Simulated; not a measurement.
Reactions of F2HInSe (`[F][In]([F])[SeH]`).

Computed with an electronic-structure code on PBE0-D4/def2-TZVP structures; ΔE is electronic, products minus reactants. CCSD(T)/CBS adds triple-zeta CCSD(T) − MP2 to the extrapolated MP2 energy (def2 sets, frozen cores). This one scheme is used for every species, atoms too. Functionals use def2-TZVPP. Open shells (•) are unrestricted, without spin–orbit coupling. Spin–orbit coupling would lower the free atoms: a little for F; clearly for Se; strongly for In. Elements past krypton have def2 core potentials. For I, In, Se outer-core shells are correlated without core-valence functions, so the limit isn't a true one: a few kJ/mol of doubt a bond, and 10 to 20 or more in all where bonds break to atoms. Scalar relativity is left out up to krypton. Each species was taken in one conformer, which may not be the lowest. Close contacts that the SMILES don't draw, and that count in the energies: F···In 2.52 Å in `[F][In]([F])[O]CC(F)(F)F`.

```
                                                              reaction  MP2/CBS(def2) (kJ/mol)  PBE0-D4 (kJ/mol)  CCSD(T)/CBS(def2) (kJ/mol)
                      `[F][In]([F])[SeH]` + H₂ → `[F][InH][SeH]` + H–F                      28                17                          24
                           `[F][In]([F])[SeH]` → 2 F• + H• + In• + Se•                    1483              1371                        1426
                   `[F][In]([F])[SeH]` + HI → `[F][In]([F])[I]` + H₂Se                     -30               -25                         -28
      `[F][In]([F])[SeH]` + `F[SiH3]` → `F[SiH2][SeH]` + `[F][InH][F]`                      36                27                          34
 `[F][In]([F])[SeH]` + `CC(C)(C)N` → `CC(C)(C)[NH][In]([F])[F]` + H₂Se                      91               103                          91
`[F][In]([F])[SeH]` + `OCC(F)(F)F` → `[F][In]([F])[O]CC(F)(F)F` + H₂Se                      90               101                          85
```

Largest T1 diagnostic: 0.017, for `[F][InH][F]`.

Wall times of runs on species here (2 to 18 atoms): PBE0-D4/def2-TZVPP single point (14 runs), 0.05 to 6.5 s each on 2 to 4 threads, plus one NVIDIA H100 GPU for 2 of the runs; PBE0-D4/def2-TZVP vibrational analysis (13 runs), 0.15 s to 5.1 min each on 2 to 4 threads, plus one NVIDIA H100 GPU for one of the runs. They ran on various AMD EPYC and Intel Xeon processors (where recorded). Some hosts and some GPUs were shared with other jobs. The program was a development build.
